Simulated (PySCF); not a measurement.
Species: C3H7BFP.
Numbering: `[F:1][CH2:2][C:3]#[C:4][BH2-:5][PH3+:6]` (hydrogens: H7, H8 on C2; H9, H10 on B5; H11, H12, H13 on P6)

The calculation used PBE0-D3(BJ)/def2-SVP geometry optimisation, gas phase in PySCF.

(1) What internal coordinates does the optimisation give?

Answers

(1) 
```json
{"bond": "F1–C2", "length (Å)": "1.376", "order": "single"}
{"bond": "C2–C3", "length (Å)": "1.456", "order": "single"}
{"bond": "C3≡C4", "length (Å)": "1.219", "order": "triple"}
{"bond": "C4–B5", "length (Å)": "1.559", "order": "single"}
{"bond": "B5–P6", "length (Å)": "1.949", "order": "single"}
{"bond": "C2–H7, C2–H8", "length (Å)": "1.105", "order": "single"}
{"bond": "B5–H9, B5–H10", "length (Å)": "1.222", "order": "single"}
{"bond": "P6–H11, P6–H12, P6–H13", "length (Å)": "1.415", "order": "single"}
```

Bonds in one row agree within 0.01 Å and their mean is given. Orders are formal, as drawn. A selection of angles:
```json
{"angle": "F1–C2–C3", "degrees": "112.0"}
{"angle": "F1–C2–H7", "degrees": "108.2"}
{"angle": "C3–C2–H7", "degrees": "110.2"}
{"angle": "H7–C2–H8", "degrees": "107.8"}
{"angle": "C2–C3–C4", "degrees": "178.9"}
{"angle": "C3–C4–B5", "degrees": "176.8"}
{"angle": "C4–B5–P6", "degrees": "102.6"}
{"angle": "C4–B5–H9", "degrees": "116.0"}
{"angle": "P6–B5–H9", "degrees": "103.5"}
{"angle": "H9–B5–H10", "degrees": "113.1"}
{"angle": "B5–P6–H11", "degrees": "116.5"}
{"angle": "B5–P6–H12", "degrees": "116.7"}
{"angle": "H11–P6–H12", "degrees": "100.6"}
```

The 6 heavy atoms lie in one plane (0.001 Å rms). The C–C distances run from 1.219 Å (C3≡C4, drawn triple) to 1.456 Å (C2–C3, drawn single), a spread of 0.237 Å. P6 (phosphorus bonded to B and 3 H) is distorted tetrahedral (angles from 100.6° to 118.0°). B5 (four-coordinate boron) is distorted tetrahedral (angles from 102.6° to 116.0°).

Point group: Cs (tolerance 0.08 Å). Not checked by PBE0-D3(BJ)/def2-SVP frequencies.

The PBE0-D3(BJ)/def2-SVP geometry optimisation behind this (13 atoms in its input) took 40 s on one thread of Arm Neoverse V1, with a peak memory of 0.51 GiB. The host was shared, so the time is rough.
